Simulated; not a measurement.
Start from `CC1=CCCCC1` and change one atom or group to get `N#CC1=CCCCC1`.

PBE0-D4/def2-TZVP geometries, multiplicity 1.

| property | `CC1=CCCCC1` |
| --- | --- |
| HOMO energy (ωB97M-V/def2-TZVPP) / eV | -8.77 |
| HOMO energy (PBE/def2-TZVPP) / eV | -5.47 |
| LUMO energy (PBE0/def2-TZVPP) / eV | 0.74 |
| HOMO–LUMO gap (ωB97M-V/def2-TZVPP) / eV | 11.25 |
| HOMO–LUMO gap (PBE0/def2-TZVPP) / eV | 7.30 |
| HOMO energy (B3LYP/def2-TZVPP) / eV | -6.36 |

**Question.** Give the same properties after the change, and the shifts. (Estimate.)

**Answer.** The calculation gave: 
```tsv
property	`N#CC1=CCCCC1`	shift
HOMO energy (ωB97M-V/def2-TZVPP) / eV	-9.66	-0.89
HOMO energy (PBE/def2-TZVPP) / eV	-6.43	-0.96
LUMO energy (PBE0/def2-TZVPP) / eV	-1.03	-1.77
HOMO–LUMO gap (ωB97M-V/def2-TZVPP) / eV	10.72	-0.53
HOMO–LUMO gap (PBE0/def2-TZVPP) / eV	6.49	-0.81
HOMO energy (B3LYP/def2-TZVPP) / eV	-7.32	-0.96
```

With PBE0 the HOMO falls by 0.96 eV and the LUMO falls by 1.77 eV, so the gap narrows by about 0.81 eV. PBE moves the HOMO by -0.96 eV and ωB97M-V by -0.89 eV.

B3LYP here is the variant with VWN-RPA as its local correlation; programs differ in this.

Positive LUMOs are unbound, so they and the gaps depend on the basis.

Wall times of runs on species here (17 to 19 atoms): B97M-V/def2-TZVPP single point, 2.9 s; PBE0-D4/def2-TZVPP single point (2 runs), 1.8 to 9.5 s each; wB97M-V/def2-TZVPP single point (2 runs), 3.7 to 11 s each; PBE0-D4/def2-TZVP relaxation (2 runs), 13 to 21 s each. They ran on one NVIDIA H100 GPU, with 2 threads of AMD EPYC 7R13. The hosts and some GPUs were shared, and the program was a development build.
